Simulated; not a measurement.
The same molecule with X = O, S, Te. PBE0-D4/def2-TZVP geometries, multiplicity 1.

Elements past krypton have def2 core potentials.

```json
{"X": "S", "molecule": "`FB1CS1`", "mean X–B bond length / Å": "1.743", "mean X–C bond length / Å": "1.898", "size of the dipole moment (B3LYP/def2-TZVPP) / D": "1.29", "HOMO energy (PBE0/def2-TZVPP) / eV": "-7.71", "size of the dipole moment (ωB97M-V/def2-TZVPP) / D": "1.26"}
{"X": "Te", "molecule": "`FB1C[Te]1`", "mean X–B bond length / Å": "2.103", "mean X–C bond length / Å": "2.254", "size of the dipole moment (B3LYP/def2-TZVPP) / D": "1.16", "HOMO energy (PBE0/def2-TZVPP) / eV": "-6.59", "size of the dipole moment (ωB97M-V/def2-TZVPP) / D": "1.14"}
```

Problem. Give the row for X = O, `FB1CO1`. (Best estimate.)

Solution. The calculation gave: 
```json
{"X": "O", "molecule": "`FB1CO1`", "mean X–B bond length / Å": "1.324", "mean X–C bond length / Å": "1.531", "size of the dipole moment (B3LYP/def2-TZVPP) / D": "1.65", "HOMO energy (PBE0/def2-TZVPP) / eV": "-8.64", "size of the dipole moment (ωB97M-V/def2-TZVPP) / D": "1.64"}
```

From O to Te the mean X–B bond length rises at each step, by 0.779 Å in all; the mean X–C bond length rises at each step, by 0.723 Å in all; the HOMO energy (PBE0/def2-TZVPP) rises at each step, by 2.05 eV in all. Bonds lengthen as the atom grows down the group. Dipoles are sizes alone, and their direction can turn along the series.

B3LYP here is the variant with VWN-RPA as its local correlation; programs differ in this.

Spin–orbit coupling is left out; it splits and shifts lone-pair levels of the heavy atoms by tenths of an eV.

Wall times of runs on species here (6 atoms): PBE0-D4/def2-TZVPP single point (3 runs), 1.1 to 2.7 s each; B97M-V/def2-TZVPP single point (3 runs), 2.6 to 9 s each; wB97M-V/def2-TZVPP single point (3 runs), 3.6 to 10 s each; PBE0-D4/def2-TZVP relaxation (3 runs), 10 to 25 s each; PBE0-D4/def2-TZVP vibrational analysis (3 runs), 24 to 82 s each. They ran on 2 threads of Arm Neoverse V1 or Intel Xeon Platinum 8488C. The hosts were shared, so the times are rough. The program was a development build.
